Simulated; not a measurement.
Values are calculated unless marked as measured or tabulated.
All-electron atom: the curium ion Cm35+ in [Kr] 4d10 4f14 5s1 (the NIST ground configuration).

Code: a radial shooting solver on a logarithmic mesh with Libxc functionals. Model: Dirac Kohn-Sham, PBE, spin-unpolarised, spherical densities, finite nucleus; Fermi nuclear charge, rms radius 5.8153 fm.

Energy parts (eV):
| part | energy |
|---|---|
| total | -836675.31 |
| kinetic | 1051086.76 |
| electron-nucleus | -2112456.00 |
| Hartree | 237604.29 |
| exchange-correlation | -12910.36 |

Orbitals (lengths in bohr, moments of r in powers of bohr):
orbital  occ.  eigenvalue (eV)      <r>  <1/r>
1s1/2       2        -129504.2  0.01281  132.4
2s1/2       2        -25494.10  0.05288  33.83
2p1/2       2        -24693.47  0.04252  33.84
2p3/2       4        -19949.23  0.05330  23.96
3s1/2       2        -7328.909   0.1377  12.27
3p1/2       2        -6957.522   0.1289  12.20
3p3/2       4        -5847.727   0.1482  9.573
3d3/2       4        -5258.499   0.1273  9.478
3d5/2       6        -5038.196   0.1330  8.972
4s1/2       2        -2680.786   0.2957  5.321
4p1/2       2        -2509.229   0.2927  5.220
4p3/2       4        -2205.785   0.3281  4.330
4d3/2       4        -1932.473   0.3211  4.168
4d5/2       6        -1876.303   0.3311  3.994
4f5/2       6        -1518.052   0.3113  3.771
4f7/2       8        -1502.315   0.3159  3.706
5s1/2       1        -1320.045   0.5606  2.655

The highest occupied level is 5s1/2 at -1320.0 eV. The electron density at the nucleus is 8.66e+06 e/bohr^3. The density falls to 0.001 e/bohr^3 at r = 1.17 bohr. Summed over all electrons, <r^2> = 4.459 bohr^2, which gives a Langevin (diamagnetic) susceptibility term of -3.53 x 10^-6 cm^3/mol.

The run behind this took 0.12 s on one thread (processor not recorded).
